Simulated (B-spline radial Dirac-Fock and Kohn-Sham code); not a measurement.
**Form factor and incoherent scattering function of Pd¹³⁺**

System: Pd¹³⁺, configuration [Ar] 3d10 4s2 4p3.

These are calculated numbers from an atomic code on a B-spline grid; the model is configuration-average Dirac-Fock orbitals. f₀ is the Fourier transform of the spherical electron density, S the Waller-Hartree incoherent function, and s = sin θ/λ. The electron scattering factor follows from the Mott-Bethe formula f_e = 0.023934 Å⁻¹·(Z − f₀)/s².

```
s (Å⁻¹)      f₀       S  f_e (Å)
      0  33.000   0.000        –
   0.06  32.808   0.208   87.706
   0.07  32.739   0.282   64.773
   0.08  32.660   0.367   49.887
    0.1  32.473   0.566   32.377
   0.12  32.247   0.803   22.859
   0.14  31.984   1.074   17.115
   0.17  31.527   1.537   11.986
    0.2  31.002   2.055    8.974
   0.24  30.210   2.807    6.561
   0.29  29.107   3.802    4.808
   0.34  27.919   4.815    3.743
   0.41  26.192   6.198    2.820
   0.49  24.233   7.678    2.170
   0.58  22.154   9.202    1.697
    0.7  19.675  11.036    1.286
   0.84  17.188  12.959    0.977
      1  14.751  14.932    0.748
   1.19  12.278  17.010    0.570
   1.43   9.776  19.282    0.424
   1.71   7.738  21.489    0.313
   2.04   6.314  23.551    0.228
   2.44   5.365  25.429    0.163
```

f₀ starts at the number of electrons, 33, and has fallen to half at s ≈ 0.89 Å⁻¹. The sum of ⟨r²⟩ over the electrons is 7.291 bohr². For an ion f_e diverges as s goes to zero, because of the net charge.
